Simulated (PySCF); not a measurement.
C$_{3}$H$_{6}$Si (charge 0, multiplicity 1)

Method: B3LYP-D3(BJ)/def2-TZVP (PySCF). In this run the bonds changed from the drawn structure C[C@@H]1C=[SiH]1.

The HOMO comes out as -5.99 eV, the dipole moment comes out as 2.45 D and the LUMO is -2.66 eV. The HOMO–LUMO gap is 3.33 eV and the total energy is -407.4327 Ha. The cost is about 50 core-seconds (a rough figure).

Bonded distances (Å): C1–C2 1.491, C1–H5 1.094, C1–H6 1.090, C1–H7 1.095, C2–C3 1.346, C2–H8 1.090, C3–Si4 1.867, C3–H9 1.089, Si4–H10 1.528. Angles (°): C2–C1–H5 110.4, C2–C1–H6 111.9, C2–C1–H7 110.5, H5–C1–H6 108.8, H5–C1–H7 106.2, H6–C1–H7 108.9, C1–C2–C3 126.5, C1–C2–H8 115.3, C3–C2–H8 118.2, C2–C3–Si4 118.3, C2–C3–H9 117.3, Si4–C3–H9 124.4, C3–Si4–H10 96.2.
